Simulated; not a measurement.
Species: Pa3+. Configuration: [Rn] 5f1.5 6d0.5 (fractional occupations, a model configuration). Method: Dirac Kohn-Sham, BLYP, spin-unpolarised, spherical densities, finite nucleus; open shells are shared between the two j in proportion to 2j + 1; Fermi nuclear charge, rms radius 5.6995 fm; computed with a radial shooting solver on a logarithmic mesh with Libxc functionals.

Radial electron density D(r) = 4 pi r^2 rho(r):

r (bohr),D(r) (e/bohr)
0.001383,32.87
0.00161,39.62
0.001874,47.43
0.002182,56.32
0.00254,66.25
0.002957,77.09
0.00347,89.22
0.00404,101.0
0.004703,112.5
0.005475,122.9
0.006374,131.5
0.007421,137.5
0.008639,140.2
0.01006,139.5
0.0118,135.5
0.01374,130.0
0.01599,125.0
0.01862,123.2
0.02168,126.6
0.02524,136.2
0.02938,150.5
0.0342,165.1
0.04014,174.8
0.04672,173.9
0.05439,163.5
0.06332,149.5
0.07372,141.6
0.08582,146.1
0.09991,159.9
0.1163,169.8
0.1365,162.1
0.1589,137.5
0.185,112.2
0.2153,103.6
0.2507,112.6
0.2919,121.7
0.3398,113.4
0.3955,88.25
0.4642,60.06
0.5404,44.46
0.6291,38.92
0.7323,35.30
0.8526,28.87
0.9925,21.12
1.155,15.09
1.345,11.51
1.579,9.013
1.838,6.671
2.139,4.287
2.491,2.321
2.899,1.055
3.375,0.4069
3.929,0.1352
4.574,0.03873
5.368,0.008579
6.249,0.001609
7.275,0.0002193

D(r) has 4 maxima, at r = 0.00899, 0.0428, 0.119, 0.297 bohr, and minima at 0.0183, 0.0755, 0.212 bohr, inside which lie 2.06, 10.92, 30.12 electrons.

Run time: the calculation behind this took 0.23 s of wall time on one thread (processor not recorded).
